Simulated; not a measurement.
Consider the ligand exchange at the Al–S bond: `[CH3][Al]([SH])[Cl]` + `O=C/C=C\O` → `[CH3][Al-]1([Cl])[O]C=CC=[O+]1` + H₂S.

Gas-phase electronic energies from the program, PBE0-D4/def2-TZVP geometries. CCSD(T)/CBS adds triple-zeta CCSD(T) − MP2 to the extrapolated MP2 energy (def2 sets, frozen cores). This one scheme is used for every species. DFT in def2-TZVPP. One conformer a species, not always the lowest.

```
             level  ΔE (kcal/mol)
       LDA (SPW92)          -30.0
           PBE0-D4          -32.9
           ωB97M-V          -35.4
              BLYP          -30.5
           LC-ωPBE          -33.5
RPA@PBE/def2-TZVPP          -36.2
  CCSD(T)/def2-SVP          -36.9
SCS-MP2/def2-TZVPP          -35.5
```

Q: What does CCSD(T)/CBS give? (Best estimate.)

A: The calculation gave: -35.1 kcal/mol. The listed levels differ from it by 5.1, 2.2, -0.3, 4.6, 1.6, -1.1, -1.8, -0.4 kcal/mol.

Largest T1 diagnostic among the species: 0.018.

From r2SCAN to r2SCAN0 (25 % exact exchange), in def2-TZVPP and without D4, ΔE moves by −1.5 kcal/mol. Leaving LDA and LC-ωPBE aside and taking each functional with its dispersion term where it has one, the values, not all of them listed here, spread over 10.0 kcal/mol, from BHLYP-D4 to PBE-D4. LDA lies −2.0 kcal/mol from PBE without D4. In def2-TZVPP, CCSD(T) changes the Hartree–Fock value by +6.1 kcal/mol (the triples alone add +1.2 kcal/mol) and MP2 changes it by +7.2 kcal/mol.

CCSD(T)/CBS has its own doubt, a few kJ/mol and more with outer-core shells, so smaller differences from it don't rank the levels.

Wall-clock times of runs on species here (3 to 14 atoms): PBE-D4/def2-TZVPP single point (4 runs), 0.2 to 6 s each on 2 threads, plus one NVIDIA H100 GPU for one of the runs; PBE0-D4/def2-TZVP vibrational analysis (4 runs), 2.9 s to 2.3 min each on 2 threads, plus one NVIDIA H100 GPU for one of the runs. The processor was AMD EPYC 7R13 (where recorded). Some hosts and some GPUs were shared, so the times are rough. The program was a development build.
